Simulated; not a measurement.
`CBCCO` + `CCCCCC` → `CCCCCCCCO` + `BC`  (formal exchange of groups at a C–B bond)

Calculated with an electronic-structure code (gas phase, PBE0-D4/def2-TZVP geometries, no zero-point term in ΔE). CCSD(T)/CBS is the MP2 limit (def2-TZVPP, def2-QZVPP) plus CCSD(T) − MP2 in def2-TZVPP, frozen cores. This one scheme is used for every species. DFT in def2-TZVPP. One conformer a species, not always the lowest.

| species | PBE0-D4 energy (Eh) |
| --- | --- |
| `CBCCO` | -219.62359 |
| `CCCCCC` | -236.87655 |
| `CCCCCCCCO` | -390.61175 |
| `BC` | -65.86988 |

Q: Work out ΔE.

A: ΔE = (-390.61175) + (-65.86988) − (-219.62359) − (-236.87655) = 0.01851 Eh = +48.6 kJ/mol. CCSD(T)/CBS gives +43.7 kJ/mol.

Largest T1 diagnostic among the species: 0.010.

In def2-TZVPP, CCSD(T) changes the Hartree–Fock value by +6.0 kJ/mol (the triples alone add +0.5 kJ/mol) and MP2 changes it by +6.9 kJ/mol.

Wall times of runs on species here: PBE0-D4/def2-TZVP vibrational analysis (2 runs), 38 s to 3.1 min each. They ran on 2 to 4 threads of virtual AMD Turin (where recorded). Some shared hosts; development build.
